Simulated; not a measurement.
A set of 12 reactions (redistribution), with CCSD(T)/CBS values in kJ/mol:

| reaction | ΔE |
| --- | --- |
| `OCN[SiH3]` + `[SiH3][O][InH][Br]` → `OCN[SiH2]Br` + `[SiH3][O][InH2]` | 36.0 |
| `[SiH3][Si]1(Cl)CN1` + `C[O][Zn][NH2]` → `[NH2][Zn][O][SiH3]` + `C[Si]1(Cl)CN1` | -220.5 |
| `[F][AlH][SeH]` + `[CH3][AlH][Cl]` → `[F][Al]([Cl])[SeH]` + `[CH3][AlH2]` | 18.5 |
| `C#[C][AlH][GeH3]` + `[Cl][AlH][Cl]` → `[AlH2][GeH3]` + `C#[C][Al]([Cl])[Cl]` | 8.5 |
| `[CH3][Ti]([CH3])([CH3])[F]` + `CC1=CC(C)=[O+][B-](O)(F)O1` → `CC1=CC(C)=[O+][Ti-]([CH3])([CH3])([CH3])[O]1` + `OB(F)F` | -21.2 |
| `N[Si@H](Cl)[Si@@H](N)F` + `C[CH2][AlH2]` → `C[Si@H](N)[Si@@H](N)F` + `[AlH2][CH2]Cl` | 129.6 |
| `[SiH3][AlH][Br]` + `[CH3][AlH][CH2]CCl` → `[SiH3][AlH][CH2]CCl` + `[CH3][AlH][Br]` | -2.6 |
| `[CH3][Al]([F])[SiH2]F` + `[OH][Sc]([F])[Cl]` → `[CH3][Al]([OH])[SiH2]F` + `[F][Sc]([F])[Cl]` | 7.8 |
| `FB(F)[SeH]` + `C[SiH](N)S` → `NB(F)F` + `C[SiH](S)[SeH]` | -71.8 |
| `C=C[CH2][Al]([F])[Cl]` + `[F][Sc]([Cl])[Cl]` → `C=C[CH2][Al]([Cl])[Cl]` + `[F][Sc]([F])[Cl]` | 12.4 |
| `CC[SiH2][TeH]` + `[NH2][AlH][SiH2]O` → `CC[SiH2]O` + `[NH2][AlH][SiH2][TeH]` | -25.3 |
| `B[SiH2]Cl` + `C[SiH](S)C=O` → `B[SiH2]C=O` + `C[SiH](S)Cl` | -4.0 |

Gas-phase electronic energies from the program, PBE0-D4/def2-TZVP geometries. CCSD(T)/CBS is the MP2 limit (def2-TZVPP, def2-QZVPP) plus CCSD(T) − MP2 in def2-TZVPP, frozen cores. This one scheme is used for every species. DFT in def2-TZVPP. B3LYP here is the variant with VWN-RPA as its local correlation; programs differ in this. def2 core potentials past Kr. For Br, Ge, In, Sc, Se, Te, Ti outer-core shells are correlated without core-valence functions, which leaves a few kJ/mol of doubt a bond. Scalar relativity is left out up to krypton. One conformer a species, not always the lowest.

(1) Give the mean, mean absolute and largest difference (level minus CCSD(T)/CBS, kJ/mol) for: PBE-D4, r2SCAN-D4, B3LYP-D4, B2PLYP, PBE, r2SCAN, PBE0, B3LYP, MP2/def2-TZVPP, SCS-MP2/def2-TZVPP, CCSD/def2-TZVPP, HF/def2-QZVPP, MP2/def2-QZVPP, CCSD/CBS(def2). (Estimate.)

The largest T1 diagnostic in the set is 0.020, for `CC1=CC(C)=[O+][Ti-]([CH3])([CH3])([CH3])[O]1` (customary mark 0.02).

CCSD(T)/CBS is a level of theory with its own doubt, and the functionals carry their triple-zeta basis error, so these figures describe this set and don't rank the functionals.

Answers

(1) The calculation gave: 
```
             level  mean  mean absolute  largest
            PBE-D4   1.6            9.0     36.7
         r2SCAN-D4   0.4            5.2     20.4
          B3LYP-D4   1.0            4.1     14.7
            B2PLYP   0.9            2.2     11.6
               PBE   2.6            9.2     36.6
            r2SCAN   0.8            5.4     22.8
              PBE0   2.1            6.4     27.3
             B3LYP   2.5            4.2     20.3
    MP2/def2-TZVPP  -1.5            2.4    -11.4
SCS-MP2/def2-TZVPP  -0.7            2.0     -8.5
   CCSD/def2-TZVPP   0.1            1.4      5.8
     HF/def2-QZVPP   1.4            5.2    -18.2
    MP2/def2-QZVPP  -1.3            2.1    -13.3
    CCSD/CBS(def2)   0.4            1.2     -3.9
```

Wall times of runs on species here (4 to 27 atoms): PBE-D4/def2-TZVPP single point (47 runs), 0.8 to 9 s each on 2 to 11 threads, plus one NVIDIA H100 GPU for 4 of the runs; r2SCAN-D4/def2-TZVPP single point (47 runs), 1.2 to 11 s each on 2 to 11 threads, plus one NVIDIA H100 GPU for 4 of the runs; B3LYP-D4/def2-TZVPP single point (47 runs), 1.1 to 12 s each on 2 to 11 threads, plus one NVIDIA H100 GPU for 4 of the runs; PBE0-D4/def2-TZVP relaxation (47 runs), 3.3 s to 2.1 min each on 2 to 11 threads, plus one NVIDIA H100 GPU for 5 of the runs; CCSD(T)/def2-QZVPP single point (4 runs), 13 s to 6.2 min each on 2 to 4 threads, plus one NVIDIA H100 GPU for one of the runs; PBE0-D4/def2-TZVP vibrational analysis (33 runs), 11 s to 5 min each on 2 to 8 threads. They ran on various AMD EPYC, Arm Neoverse and Intel Xeon processors (where recorded). Some hosts and some GPUs were shared, so the times are rough. The program was a development build.
